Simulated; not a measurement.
Task: Species: At III. Configuration: [Hg] 6p3. Calculated with a radial shooting solver on a logarithmic mesh with Libxc functionals: Dirac Kohn-Sham, PBEsol, spin-unpolarised, spherical densities, finite nucleus; open shells fill j = l - 1/2 first; Fermi nuclear charge, rms radius 5.5391 fm. Some entries of the table are withheld. Estimate them.

| orbital | occ. | eigenvalue (eV) | r(max) (bohr) |
|---|---|---|---|
| 1s1/2 | 2 | -95657.72 | 0.009304 |
| 2s1/2 | 2 | -17342.29 | 0.05458 |
| 2p1/2 | 2 | -16688.82 | (1) |
| 2p3/2 | 4 | -14090.50 | (2) |
| 3s1/2 | 2 | -4244.376 | 0.1536 |
| 3p1/2 | 2 | -3946.054 | 0.1428 |
| 3p3/2 | 4 | -3360.387 | 0.1590 |
| 3d3/2 | 4 | -2870.785 | (3) |
| 3d5/2 | 6 | -2747.571 | (4) |
| 4s1/2 | 2 | -1013.067 | 0.3441 |
| 4p1/2 | 2 | -881.8000 | 0.3409 |
| 4p3/2 | 4 | -735.4418 | 0.3734 |
| 4d3/2 | 4 | -521.6942 | 0.3632 |
| 4d5/2 | 6 | -494.3942 | 0.3729 |
| 4f5/2 | 6 | -215.7555 | 0.3252 |
| 4f7/2 | 8 | -209.2596 | 0.3296 |
| 5s1/2 | 2 | -203.9374 | 0.7371 |
| 5p1/2 | 2 | -156.9226 | (5) |
| 5p3/2 | 4 | -127.0111 | (6) |
| 5d3/2 | 4 | -60.0081 | 0.9499 |
| 5d5/2 | 6 | -56.0691 | 0.9779 |
| 6s1/2 | 2 | -36.6312 | 1.697 |
| 6p1/2 | 2 | -25.4389 | 1.921 |
| 6p3/2 | 1 | -21.6865 | 2.143 |

Result: 
(1) 2p1/2 r(max) (bohr): 0.03965
(2) 2p3/2 r(max) (bohr): 0.04771
(3) 3d3/2 r(max) (bohr): 0.1231
(4) 3d5/2 r(max) (bohr): 0.1275
(5) 5p1/2 r(max) (bohr): 0.7672
(6) 5p3/2 r(max) (bohr): 0.8419

Cost: the calculation behind this needed 0.37 s of wall time on one thread (processor not recorded).
